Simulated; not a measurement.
Charge is removed step by step from the 3d (averaged over the sub-levels emptied) level of the arsenic ion As3+, starting from [Ar] 3d10 4s2. Method: Dirac Kohn-Sham, PBE, spin-unpolarised, spherical densities, finite nucleus; Fermi nuclear charge, rms radius 4.0968 fm; computed with a radial shooting solver on a logarithmic mesh with Libxc functionals. At the starting occupation the eigenvalue is -74.902 eV. Estimate the energy to remove one whole electron from this level, the eigenvalue at the end, and how far E(n) bends from a straight line.

Answer. Delta-SCF 88.031 eV; final eigenvalue -101.56 eV; the deviation from the straight line is -3.333 eV at 0.5 electron removed, the largest on the grid computed. Slater's transition state (half an electron removed) gives 87.931 eV. Integrating minus the eigenvalue over the occupation (Janak's theorem) gives 88.031 eV. The mean slope of the eigenvalue, de/dn, is 26.7 eV per electron.

Time and hardware: 11 timed runs behind this took 0.1 to 0.17 s of wall time each (median 0.11 s), on one thread (processor not recorded).
